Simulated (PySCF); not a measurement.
## Excitation energy of Ac by level of theory

Ac [Rn] 6d1 7s2 (2D) → Ac [Rn] 5f1 7s2 (2F), as a difference of total energies. Computed with PySCF 2.14 in cc-pVDZ-X2C (9s8p6d4f1g, 100 functions), with the spin-free X2C one-electron Hamiltonian (Gaussian nucleus). Correlated levels: valence and next inner shell: [Kr] 4d10 4f14 frozen. The calculations carry no spin-orbit coupling.

```
                                method  excitation energy (eV)
                                   UHF                   4.106
    MP2 (valence and next inner shell)                   4.254
SCS-MP2 (valence and next inner shell)                   4.208
   CCSD (valence and next inner shell)                   4.440
CCSD(T) (valence and next inner shell)                   4.494
```

**Question.** How much does correlation contribute at CCSD(T) (valence and next inner shell)?

**Answer.** 4.494 − (4.106) = 0.388 eV, measured against UHF.

A first-order spin-orbit estimate (lowest level to lowest level, LS coupling) adds 0.210 eV.

The basis was made for the ground configuration and has no added diffuse functions, so the excitation energy can come out too high.
